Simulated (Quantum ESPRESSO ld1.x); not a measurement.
Results of a calculation; reference values are marked as such.
Task: Np14+, configuration [Xe] 4f14 5d10 6s1 (the NIST ground configuration). Level of theory: Dirac Kohn-Sham, LDA (Slater exchange, Perdew-Zunger correlation), spin-unpolarised, spherical densities, point nucleus (ld1.x of Quantum ESPRESSO 7.5). Some entries of the table are withheld. Estimate them.

orbital,occ.,eigenvalue (hartree),<r^2> (bohr^2)
1s1/2,2,-4376.47,0.0002537
2s1/2,2,-827.831,0.003732
2p1/2,2,-798.829,0.002566
2p3/2,4,-650.431,0.003730
3s1/2,2,-216.215,0.02416
3p1/2,2,-203.046,0.02168
3p3/2,4,-168.752,0.02779
3d3/2,4,-147.994,0.02082
3d5/2,6,-141.078,0.02244
4s1/2,2,-61.8248,0.1117
4p1/2,2,-55.8816,0.1112
4p3/2,4,-46.8624,0.1385
4d3/2,4,-37.4263,0.1373
4d5/2,6,-35.7715,0.1459
4f5/2,6,-23.3602,0.1380
4f7/2,8,-22.9233,0.1422
5s1/2,2,-20.3091,0.4673
5p1/2,2,-17.9541,0.5029
5p3/2,4,-15.6994,0.6175
5d3/2,4,(1),0.7402
5d5/2,6,(2),0.7809
6s1/2,1,-9.11068,1.708
6p1/2,0,-8.21906,(3)
6p3/2,0,-7.54566,(4)
7s1/2,0,-5.22918,4.725

Result: 
(1) 5d3/2 eigenvalue (hartree): -12.1912
(2) 5d5/2 eigenvalue (hartree): -11.8338
(3) 6p1/2 <r^2> (bohr^2): 1.903
(4) 6p3/2 <r^2> (bohr^2): 2.232

Cost: the run behind this needed 1.1 s of wall time on one thread (processor not recorded).
